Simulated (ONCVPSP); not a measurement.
# Pseudopotential generation for hydrogen (H): ONCV, PW91, scalar-relativistic.

```json
{
  "Element": "hydrogen (H)",
  "Generator": "ONCVPSP 4.0.1",
  "Type": "optimised norm-conserving Vanderbilt (ONCV)",
  "Functional": "PW91",
  "Relativity": "scalar-relativistic",
  "Frozen core": "none",
  "Valence charge": "1",
  "Reference configuration": "1s1",
  "Partial waves": "1s: rc 1.15 bohr, ncon 3, nbas 7, qcut 4.9 1/bohr, 1 projector; p scattering state at 0.42 Ha: rc 1.05 bohr, ncon 4, nbas 7, qcut 7.6 1/bohr, 2 projectors, debl 2.9 Ha",
  "Local potential": "polynomial inside 0.90 bohr (lpopt 5, dvloc0 0 Ha)",
  "Core correction": "none"
}
```

All-electron outer shells of the reference configuration (PW91, scalar-relativistic, ld1.x):

```json
{"shell": "1s", "level (eV)": "-6.55", "outermost node (bohr)": "–", "outermost maximum (bohr)": "1.03"}
```

Results:

* Cutoffs needed: 12 Ha and 85 Ha (the cutoffs (Ha) at which the residual kinetic energy of the hardest occupied pseudo-wave falls to 1 and 0.1 mHa per electron)
* Ghost test: no bound ghost flagged; no localised positive-energy state flagged

Generation and tests took about 2.2 s on one core of a shared server CPU.
